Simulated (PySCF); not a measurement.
PySCF input file for AlH2, SMILES [AlH2-] (connectivity only; charge and spin as stated), charge -1, multiplicity 1, PBE/def2-TZVPD. Coordinates come from a B3LYP-D3(BJ)/def2-TZVPD optimisation.

```python
import numpy as np
from pyscf import gto, scf, dft, lo
from pyscf.data import radii
from pyscf.prop.polarizability import rks as pol

mol = gto.M(
    atom='''
    Al    0.00000000   -0.00000000   -0.15502583
    H    -0.00000000    1.23517895    1.00766787
    H    -0.00000000   -1.23517894    1.00766788
    ''',
    basis='def2-TZVPD',
    charge=-1,
    spin=0,
    symmetry=True,
    max_memory=1600,
    verbose=4,
)
mf = dft.RKS(mol, xc='pbe').density_fit(auxbasis='def2-universal-jkfit')
mf.grids.level = 3
mf.conv_tol = 1e-10
mf.max_cycle = 100
mf.kernel()
mf.analyze()

# [left out here: the lines that compute and print the populations, bond orders and multipoles]
```

Log of the run:

```
PySCF version 2.14.0

[INPUT] verbose = 4
[INPUT] num. atoms = 3
[INPUT] num. electrons = 16
[INPUT] charge = -1
[INPUT] spin (= nelec alpha-beta = 2S) = 0
[INPUT] symmetry True subgroup None
[INPUT] Mole.unit = angstrom
[INPUT] Symbol           X                Y                Z      unit          X                Y                Z       unit  Magmom
[INPUT]  1 Al     0.000000000000   0.000000000000  -0.155025830000 AA    0.000000000000   0.000000000000  -0.292956360933 Bohr   0.0
[INPUT]  2 H      0.000000000000   1.235178950000   1.007667870000 AA    0.000000000000   2.334149930328   1.904216298824 Bohr   0.0
[INPUT]  3 H      0.000000000000  -1.235178940000   1.007667880000 AA    0.000000000000  -2.334149911431   1.904216317721 Bohr   0.0

nuclear repulsion = 8.3250356891984
point group symmetry = C2v
symmetry origin: [ 0.00000000e+00  1.25981744e-09 -5.03926968e-09]
symmetry axis x: [-1. -0. -0.]
symmetry axis y: [ 0.00000000e+00  1.00000000e+00 -3.21290801e-09]
symmetry axis z: [0.00000000e+00 3.21290801e-09 1.00000000e+00]
num. orbitals of irrep A1 = 26
num. orbitals of irrep A2 = 6
num. orbitals of irrep B1 = 12
num. orbitals of irrep B2 = 17
number of shells = 25
number of NR pGTOs = 91
number of NR cGTOs = 61
basis = def2-TZVPD
ecp = {}


[settings echo left out]
init E= -243.250230646595
HOMO (A1) = -0.169312931889479  LUMO (B1) = -0.0971529618966169  gap/eV = 1.96357
cycle= 1 E= -243.418242428925  delta_E= -0.168  |g|= 0.227  |ddm|=  1.1
HOMO (A1) = 0.0941471461487691  LUMO (B1) = 0.139185809752896  gap/eV = 1.22556
cycle= 2 E= -243.424800358543  delta_E= -0.00656  |g|= 0.198  |ddm|=    4
HOMO (A1) = 0.0479013727059385  LUMO (B1) = 0.0982919144131484  gap/eV = 1.37120
cycle= 3 E= -243.453839484435  delta_E= -0.029  |g|= 0.0377  |ddm|= 2.79
HOMO (A1) = 0.049183557831487  LUMO (B1) = 0.101399312072932  gap/eV = 1.42086
cycle= 4 E= -243.454259340891  delta_E= -0.00042  |g|= 0.00319  |ddm|= 0.108
HOMO (A1) = 0.0495157864857863  LUMO (B1) = 0.101918999376129  gap/eV = 1.42596
cycle= 5 E= -243.454262475456  delta_E= -3.13e-06  |g|= 0.000735  |ddm|= 0.0323
HOMO (A1) = 0.0494475073650644  LUMO (B1) = 0.101779552740911  gap/eV = 1.42403
cycle= 6 E= -243.45426282626  delta_E= -3.51e-07  |g|= 7.11e-05  |ddm|= 0.00232
HOMO (A1) = 0.0494259738034852  LUMO (B1) = 0.101761114948155  gap/eV = 1.42411
cycle= 7 E= -243.454262829641  delta_E= -3.38e-09  |g|= 2.88e-05  |ddm|= 0.000533
HOMO (A1) = 0.0494211024144029  LUMO (B1) = 0.101758132068473  gap/eV = 1.42416
cycle= 8 E= -243.454262830163  delta_E= -5.22e-10  |g|= 1.39e-05  |ddm|= 0.000111
HOMO (A1) = 0.0494244641216461  LUMO (B1) = 0.101760720616311  gap/eV = 1.42414
cycle= 9 E= -243.454262830266  delta_E= -1.03e-10  |g|= 8.47e-07  |ddm|= 9.92e-05
HOMO (A1) = 0.049424462455681  LUMO (B1) = 0.101760690646182  gap/eV = 1.42414
cycle= 10 E= -243.454262830267  delta_E= -3.69e-13  |g|= 3.62e-08  |ddm|= 6.64e-06
HOMO (A1) = 0.0494244553587198  LUMO (B1) = 0.101760687122531  gap/eV = 1.42414
Extra cycle  E= -243.454262830266  delta_E= 6.25e-13  |g|= 1.36e-08  |ddm|= 3.82e-07
converged SCF energy = -243.454262830266
**** SCF Summaries ****
Total Energy =                        -243.454262830265947
Nuclear Repulsion Energy =               8.325035689198405
One-electron Energy =                 -358.128075368276996
Two-electron Energy =                  106.348776848812648
Two-electron Coulomb Energy =          125.674700867947820
DFT Exchange-Correlation Energy =      -19.325924019135172
HOMO-LUMO gap [eV] =                     1.424141405357252
Wave-function symmetry = A1
occupancy for each irrep:     A1   A2   B1   B2
                               5    0    1    2
**** MO energy ****
MO #1 (A1 #1), energy= -55.1420032906572 occ= 2
MO #2 (A1 #2), energy= -3.69890077853696 occ= 2
MO #3 (B1 #1), energy= -2.30639562091463 occ= 2
MO #4 (B2 #1), energy= -2.2991125743415 occ= 2
MO #5 (A1 #3), energy= -2.29727514854142 occ= 2
MO #6 (A1 #4), energy= -0.13323681607465 occ= 2
MO #7 (B2 #2), energy= -0.0292947702730681 occ= 2
MO #8 (A1 #5), energy= 0.0494244553587198 occ= 2
MO #9 (B1 #2), energy= 0.101760687122531 occ= 0
MO #10 (A1 #6), energy= 0.137919414524415 occ= 0
MO #11 (B2 #3), energy= 0.171015847766157 occ= 0
MO #12 (A1 #7), energy= 0.187619269861259 occ= 0
MO #13 (A2 #1), energy= 0.194188241377744 occ= 0
MO #14 (B1 #3), energy= 0.194252558830661 occ= 0
MO #15 (A1 #8), energy= 0.194851225286546 occ= 0
MO #16 (B2 #4), energy= 0.225726315168992 occ= 0
MO #17 (A1 #9), energy= 0.241310726277042 occ= 0
MO #18 (B2 #5), energy= 0.285520933151168 occ= 0
MO #19 (A1 #10), energy= 0.296446253251768 occ= 0
MO #20 (B1 #4), energy= 0.350170690450112 occ= 0
MO #21 (A1 #11), energy= 0.353080608704547 occ= 0
MO #22 (A2 #2), energy= 0.359063790444353 occ= 0
MO #23 (B1 #5), energy= 0.385942802705443 occ= 0
MO #24 (B2 #6), energy= 0.403795896532851 occ= 0
MO #25 (A1 #12), energy= 0.407048343458392 occ= 0
MO #26 (A2 #3), energy= 0.432548572220991 occ= 0
MO #27 (A1 #13), energy= 0.443565136928932 occ= 0
MO #28 (B2 #7), energy= 0.446075332570493 occ= 0
MO #29 (B1 #6), energy= 0.451418299079024 occ= 0
MO #30 (A1 #14), energy= 0.490976600826734 occ= 0
MO #31 (A1 #15), energy= 0.599962862725924 occ= 0
MO #32 (B2 #8), energy= 0.616868626737785 occ= 0
MO #33 (A1 #16), energy= 0.676591830355743 occ= 0
MO #34 (B2 #9), energy= 0.681404350216861 occ= 0
MO #35 (B1 #7), energy= 0.918043480585145 occ= 0
MO #36 (A1 #17), energy= 0.940984677256786 occ= 0
MO #37 (A2 #4), energy= 0.946299155473763 occ= 0
MO #38 (B1 #8), energy= 0.948822413725036 occ= 0
MO #39 (B2 #10), energy= 0.968862108129755 occ= 0
MO #40 (A1 #18), energy= 0.985249186683843 occ= 0
MO #41 (B2 #11), energy= 0.998909826598397 occ= 0
MO #42 (B1 #9), energy= 1.0161259862289 occ= 0
MO #43 (A2 #5), energy= 1.01647685830181 occ= 0
MO #44 (A1 #19), energy= 1.03173630582863 occ= 0
MO #45 (A1 #20), energy= 1.11250802776005 occ= 0
MO #46 (B2 #12), energy= 1.13634236095148 occ= 0
MO #47 (B1 #10), energy= 1.86156849527447 occ= 0
MO #48 (B2 #13), energy= 1.88250379704412 occ= 0
MO #49 (A2 #6), energy= 1.96201529215064 occ= 0
MO #50 (A1 #21), energy= 1.99788213495794 occ= 0
MO #51 (B1 #11), energy= 2.0521138349716 occ= 0
MO #52 (A1 #22), energy= 2.1248776871819 occ= 0
MO #53 (B2 #14), energy= 2.13990285320465 occ= 0
MO #54 (A1 #23), energy= 2.37626760430236 occ= 0
MO #55 (B2 #15), energy= 2.551308578968 occ= 0
MO #56 (B2 #16), energy= 2.885057520476 occ= 0
MO #57 (A1 #24), energy= 2.89999361675284 occ= 0
MO #58 (A1 #25), energy= 6.97880992380093 occ= 0
MO #59 (B1 #12), energy= 9.20469463323188 occ= 0
MO #60 (A1 #26), energy= 9.3999417315084 occ= 0
MO #61 (B2 #17), energy= 9.44549024536479 occ= 0
 ** Mulliken pop on meta-lowdin orthogonal AOs  **
 ** Mulliken pop  **
pop of  0 Al 1s           1.99998
pop of  0 Al 2s           1.99961
pop of  0 Al 3s           1.60108
pop of  0 Al 4s           0.02289
pop of  0 Al 5s           0.00411
pop of  0 Al 6s           0.01010
pop of  0 Al 2px          1.99964
pop of  0 Al 2py          1.99974
pop of  0 Al 2pz          1.99976
pop of  0 Al 3px          0.00017
pop of  0 Al 3py          0.71015
pop of  0 Al 3pz          1.20024
pop of  0 Al 4px          0.00009
pop of  0 Al 4py          0.00028
pop of  0 Al 4pz          0.01917
pop of  0 Al 5px          0.00002
pop of  0 Al 5py          0.00040
pop of  0 Al 5pz          0.00954
pop of  0 Al 6px          0.00007
pop of  0 Al 6py          0.00051
pop of  0 Al 6pz          0.00098
pop of  0 Al 3dxy         0.00000
pop of  0 Al 3dyz         0.01092
pop of  0 Al 3dz^2        0.00444
pop of  0 Al 3dxz         0.00000
pop of  0 Al 3dx2-y2      0.00998
pop of  0 Al 4dxy         0.00000
pop of  0 Al 4dyz         0.00066
pop of  0 Al 4dz^2        0.00001
pop of  0 Al 4dxz         0.00000
pop of  0 Al 4dx2-y2      0.00006
pop of  0 Al 5dxy         0.00000
pop of  0 Al 5dyz         0.00006
pop of  0 Al 5dz^2        0.00040
pop of  0 Al 5dxz         0.00000
pop of  0 Al 5dx2-y2      0.00229
pop of  0 Al 4f-3         0.00005
pop of  0 Al 4f-2         0.00000
pop of  0 Al 4f-1         0.00033
pop of  0 Al 4f+0         0.00004
pop of  0 Al 4f+1         0.00000
pop of  0 Al 4f+2         0.00018
pop of  0 Al 4f+3         0.00000
pop of  1 H 1s            1.18725
pop of  1 H 2s            0.00107
pop of  1 H 3s            0.00103
pop of  1 H 2px           0.00000
pop of  1 H 2py           0.00044
pop of  1 H 2pz           0.00114
pop of  1 H 3px           0.00000
pop of  1 H 3py           0.00226
pop of  1 H 3pz           0.00284
pop of  2 H 1s            1.18725
pop of  2 H 2s            0.00107
pop of  2 H 3s            0.00103
pop of  2 H 2px           0.00000
pop of  2 H 2py           0.00044
pop of  2 H 2pz           0.00114
pop of  2 H 3px           0.00000
pop of  2 H 3py           0.00226
pop of  2 H 3pz           0.00284
 [note: PySCF takes these on meta-Lowdin orbitals]
 ** Mulliken atomic charges  **
charge of    0Al =     -0.60792
charge of    1H =     -0.19604
charge of    2H =     -0.19604

WARN: System has nonzero charge -1; the dipole moment is origin-dependent.
Location of origin: [0. 0. 0.]

Dipole moment(X, Y, Z, Debye):  0.00000, -0.00000,  0.69790
Mulliken charges [-0.8553 -0.0724 -0.0724] spin [0. 0. 0.]
lowdin charges [-0.3035 -0.3483 -0.3483] spin [0. 0. 0.]
meta_lowdin charges [-0.6079 -0.196  -0.196 ] spin [0. 0. 0.]
IAO charges [-0.5318 -0.2341 -0.2341] spin [0. 0. 0.]
bond order Al1-H2: Mayer 1.190, Wiberg (Lowdin) 1.288
bond order Al1-H3: Mayer 1.190, Wiberg (Lowdin) 1.288
bond order H2-H3: Mayer -0.016, Wiberg (Lowdin) 0.225
dipole / D [ 0.     -0.      0.6979] traceless quadrupole (Buckingham) / D A [[ 9.1888  0.      0.    ]
 [ 0.     -1.4374  0.    ]
 [ 0.      0.     -7.7514]]
ESP charges [-0.7793 -0.1104 -0.1104]
Isotropic polarizability 101.892132332
Polarizability anisotropy 25.4708666883
```

Self-consistency was reached.

Cost: about 3 core-seconds (a rough figure).
